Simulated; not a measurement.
Results of a calculation; reference values are marked as such.
All-electron atom: C II in [He] 2s2 2p(up 1, down 0). Code: a radial shooting solver on a logarithmic mesh with Libxc functionals. Model: scalar-relativistic Kohn-Sham, LDA (Slater exchange, Perdew-Wang correlation), spin-polarised, spherical densities, finite nucleus; Fermi nuclear charge, rms radius 2.4702 fm.

Normalised radial functions P(r) = r R(r), r in bohr:

```
   r/bohr * 1s down, o 2p up (the largest magnitude, 1.72, reaches the edge; | marks zero, & curves that meet)
  0.01908 o              *
  0.02349 o                 *
  0.02892 o                    *
  0.03561 o                        *
  0.04384 o                             *
  0.05398 |o                                *
  0.06646 |o                                     *
  0.08183 |o                                          *
  0.09995 | o                                              *
   0.1231 |  o                                                *
   0.1515 |   o                                                  *
   0.1865 |    o                                                 *
   0.2297 |      o                                             *
   0.2828 |        o                                       *
   0.3482 |           o                             *
   0.4286 |              o                 *
   0.5236 |                 o     *
   0.6446 |               *    o
   0.7936 |        *             o
   0.9771 |   *                    o
    1.203 | *                      o
    1.481 |*                     o
    1.824 *                   o
    2.245 *              o
    2.743 *          o
    3.377 *     o
    4.157 *  o
    5.119 *o
```

1s down: eigenvalue -285.33 eV, 0 radial nodes, <r> = 0.272 bohr, 90 % of the charge inside 0.489 bohr. 2p up: eigenvalue -17.819 eV, 0 radial nodes, <r> = 1.48 bohr, 90 % of the charge inside 2.47 bohr.

The run behind this took 0.08 s of wall time on one thread (processor not recorded).
